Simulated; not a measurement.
Correlation energies from several functionals, in hartree. Species: Ag+ [Kr] 4d10; H 1s1; Sn3+ [Kr] 4d10 5s1; Lu+ [Xe] 4f14 6s2. Method: non-relativistic Kohn-Sham, LDA (Slater exchange, Perdew-Wang correlation), spin-polarised, spherical densities, point nucleus; computed with a radial shooting solver on a logarithmic mesh with Libxc functionals. Every spin shell is full or empty, so the densities are truly spherical. Functionals are evaluated on that one density, not self-consistently.

\begin{tabular}{lrrrr}
functional & Ag+ & H & Sn3+ & Lu+ \\ \hline
PW92 & -4.4104 & -0.021698 & -4.6203 & -7.1835 \\
VWN5 & -4.4299 & -0.021658 & -4.6409 & -7.2134 \\
PZ & -4.4081 & -0.021838 & -4.6180 & -7.1877 \\
Wigner & -2.4687 & 0 & -2.5178 & -3.7783 \\
Chachiyo & -4.3511 & -0.021735 & -4.5608 & -7.1019 \\
PBE & -2.4551 & -0.0057148 & -2.5664 & -4.1648 \\
PBEsol & -2.7784 & -0.0076615 & -2.9019 & -4.6782 \\
LYP & -2.3445 & 0 & -2.4352 & -3.7673 \\
PW91 & -2.6521 & -0.0063152 & -2.7762 & -4.4774 \\
AM05 & -4.1054 & -0.018959 & -4.3076 & -6.7482 \\
OP (B88) & -2.2815 & 0 & -2.3731 & -3.6786 \\
revTPSS & -2.4861 & 0 & -2.5946 & -4.2046 \\
SCAN & -2.4504 & 0 & -2.5542 & -4.2356 \\
B95 & -2.9800 & 0 & -3.1439 & -5.1759 \\
Tao-Mo & -2.3701 & 0 & -2.4807 & -4.0666 \\
\end{tabular}

Cost: 4 timed runs behind this needed 0.07 to 0.33 s of wall time each, on one thread (processor not recorded).
